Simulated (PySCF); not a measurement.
# [Ce(CN)2]2+: one run

[Ce(CN)2]2+ (singlet). PySCF 2.14.0, RHF HF, Ce lcecp-2-SVP with ECP46, C def2-SVP, N def2-SVP; non-relativistic Hamiltonian with scalar-relativistic core potentials where named; density fitting; no spin-orbit coupling. Purpose: level HF.

```python
mol = gto.M(atom='''
Ce    -0.00000     0.00000    -0.82821
C      1.66092    -0.00000     0.60195
N      2.51760    -0.00000     1.41290
C     -1.66092     0.00000     0.60195
N     -2.51760     0.00000     1.41290''',
    basis={'Ce': 'lcecp-2-SVP', 'C': 'def2-SVP', 'N': 'def2-SVP'},
    ecp={'Ce': 'lcecp-2-SVP'},
    charge=2, spin=0)
mf = scf.RHF(mol)
mf = mf.density_fit()  # fitting sets: Ce AutoAux, C def2-universal-JKFIT, N def2-universal-JKFIT
mf.conv_tol = 1e-08; mf.max_cycle = 55
mf.kernel(dm0)  # dm0: converged density of the relaxed state
mf.nuc_grad_method().kernel()
```

Run from Python with OMP_NUM_THREADS=2; the lines above give its settings. Where DIIS fails, smearing, a level shift and second-order steps follow.
It took 2.6 s on 2 threads of Arm Neoverse V1 (shared host), from an already converged density.

Task: What does the SCF print?

Result: 
```
init E= -221.688209720061
cycle= 1 E= -221.718933129179  delta_E= -0.0307  |g|= 0.0812  |ddm|= 0.512
cycle= 2 E= -221.720790788127  delta_E= -0.00186  |g|= 0.0464  |ddm|= 0.292
cycle= 3 E= -221.721384693419  delta_E= -0.000594  |g|= 0.0223  |ddm|= 0.0618
cycle= 4 E= -221.72154041043  delta_E= -0.000156  |g|= 0.00737  |ddm|= 0.0321
...
cycle= 9 E= -221.721562684457  delta_E= -1.41e-07  |g|= 6.01e-05  |ddm|= 0.00121
cycle= 10 E= -221.721562692201  delta_E= -7.74e-09  |g|= 2.41e-05  |ddm|= 0.000283
Extra cycle  E= -221.721562692562  delta_E= -3.6e-10  |g|= 1.71e-05  |ddm|= 4.84e-05
converged SCF energy = -221.721562692562
```

The large-core potential holds the 4f shell empty.

Task: What are the Mulliken charges and spins?

Result: 
```csv
atom,charge (e),spin (e)
Ce1,2.479,0.000
C2,-0.395,0.000
N3,0.155,0.000
C4,-0.395,0.000
N5,0.155,0.000
```

Task: What forces act on the atoms (eV/Å)?

Result: 
```
Ce   0.00  0.00 -0.41
C    3.18  0.00  2.82
N   -2.77  0.00 -2.61
C   -3.18  0.00  2.82
N    2.77  0.00 -2.61
```


The geometry was relaxed with PBE0 (Ce lcecp-2-SVP with ECP46, C def2-SVP, N def2-SVP).
